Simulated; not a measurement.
Reactions of `[Br][SnH3]`.

Calculated with an electronic-structure code (gas phase, PBE0-D4/def2-TZVP geometries, no zero-point term in ΔE). CCSD(T)/CBS adds triple-zeta CCSD(T) − MP2 to the extrapolated MP2 energy (def2 sets, frozen cores). Functionals use def2-TZVPP. B3LYP here is the variant with VWN-RPA as its local correlation; programs differ in this. Elements past krypton have def2 core potentials. For Br, Ge, Sn outer-core shells are correlated without core-valence functions, which leaves a few kJ/mol of doubt a bond. Scalar relativity is left out up to krypton. Each species was taken in one conformer, which may not be the lowest.

```csv
reaction,CCSD(T)/CBS(def2) (eV)
`[Br][SnH3]` + `Cl[CH]([GeH3])Br` → `[Br][SnH2][Br]` + `Cl[CH2][GeH3]`,?
`[Br][SnH3]` + `O/C=C\CBr` → `[OH][SnH2][Br]` + `C=CCBr`,-0.96
`[Br][SnH3]` + silanol → `[SiH3][O][SnH3]` + HBr,0.72
`[Br][SnH3]` + `COB(S)OC` → `C[O][SnH2][Br]` + `COBS`,0.97
`[Br][SnH3]` + `CCN` → `CC[NH][SnH3]` + HBr,1.19
`[Br][SnH3]` + `CC(Cl)Br` → `C[CH](Cl)[SnH3]` + Br₂,?
`[Br][SnH3]` + `CCCCCS` → `SC[CH2][SnH3]` + `CCCBr`,?
`[Br][SnH3]` + `CCO[Si](C)(F)Cl` → `[Cl][SnH2][Br]` + `CCO[SiH](C)F`,0.26
`[Br][SnH3]` + `CB(N)CCl` → `Cl[CH2][SnH3]` + `CB(N)Br`,0.48
`[Br][SnH3]` + `[CH3][AlH][CH3]` → `[CH3][Al]([CH3])[SnH3]` + HBr,0.57
```

Fill in the missing values. (An estimate is asked.)

The calculation gave: `[Br][SnH3]` + `Cl[CH]([GeH3])Br` → `[Br][SnH2][Br]` + `Cl[CH2][GeH3]`: -1.77 eV; `[Br][SnH3]` + `CC(Cl)Br` → `C[CH](Cl)[SnH3]` + Br₂: +1.75 eV; `[Br][SnH3]` + `CCCCCS` → `SC[CH2][SnH3]` + `CCCBr`: +1.40 eV.

Largest T1 diagnostic: 0.013, for `[SiH3][O][SnH3]`.

Wall times of runs on species here (2 to 18 atoms): PBE0-D4/def2-TZVPP single point (29 runs), 0.5 to 6 s each on 2 to 4 threads, plus one NVIDIA H100 GPU for 4 of the runs; PBE0-D4/def2-TZVP vibrational analysis (19 runs), 3.5 s to 3.5 min each on 2 to 4 threads. They ran on various AMD EPYC, Arm Neoverse and Intel Xeon processors (where recorded). Some hosts and some GPUs were shared with other jobs. The program was a development build.
